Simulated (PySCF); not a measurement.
**Structure elucidation problem**

An unknown has the formula C$_{6}$H$_{10}$OSi. Its calculated NMR data are:

¹H NMR (300 MHz, computed): δ 6.93 (m, 1H), 6.27 (m, 1H), 4.65 (q, 2H), 2.47 (s, 3H), 0.36 (t, 3H).

¹³C{¹H} NMR (computed): δ 163.7 (C), 155.9 (C), 130.2 (CH), 113.8 (CH), 16.7 (CH3), -5.8 (CH3).

Rapidly exchanging positions averaged, a single conformation, relativity neglected, no solvent model. Geometry: GFN2-xTB; PBE0/pcSseg-1 with gauge-including orbitals; PySCF 2.14.

Chemical shifts δ = σref − σ; TMS for ¹H (σ = 31.72 ppm), ¹³C (σ = 186.93 ppm), all at this level.

Task: Which candidate is it?
A. CO[Si]1(C)C=CC=C1
B. C=C(C)[C@H]1C[SiH2]C1=O
C. CCc1coc([SiH3])c1
D. C[SiH2]c1ccc(C)o1

Result: D. 

1. Rings plus π bonds: 3 (1 ring in the answer).
2. 6 carbon signals for 6 carbons: no two carbons are equivalent.
3. Carbon types of the structure: 2 × C, 2 × CH, 2 × CH3, leaving 2 H on heteroatoms.
4. δC 163.7, 155.9: substituted aromatic carbon next to the ring oxygen.
5. δC 130.2, 113.8: aromatic CH.
6. δC 16.7: methyl carbon on an aromatic ring; aliphatic region, no heteroatom directly attached.
7. δH 2.47: hydrogen on a methyl carbon on an aromatic ring; benzylic-type position, deshielded by the ring.
8. δH 0.36: hydrogen on a methyl carbon bonded to Si; an electropositive neighbour shields it, as in TMS itself.

The others: C=C(C)[C@H]1C[SiH2]C1=O would give 8 signals for carbon-bound and other non-exchanging H, not 5; CO[Si]1(C)C=CC=C1 would give 4 carbon signals, not 6; CCc1coc([SiH3])c1 has carbons computed at 153.2, 151.2, 135.8, 131.9, 22.9, 22.0, with a different DEPT pattern.

Shifts are as computed. Against solution values, carbons near 30 ppm lie about +3 ppm off and those near 130 ppm about +5 ppm. Of 1211 compounds with measured shifts, 218 miss one by over three times the rms of a fit or turn the order of signals round; such compounds aren't used in these exercises. No couplings were computed; multiplicities are counted from neighbouring protons, with m where these are inequivalent, close in shift, in a saturated or five-membered ring or joined by F or P, and br s for small geminal =CH2 splittings.

Run times: 4 timed runs behind this (PBE0/pcSseg-1 NMR shielding; inputs of 18 atoms) took 30 to 91 s of wall time each, on one thread of various Arm Neoverse and Intel Xeon processors. The hosts were shared with other jobs, which can slow a run.
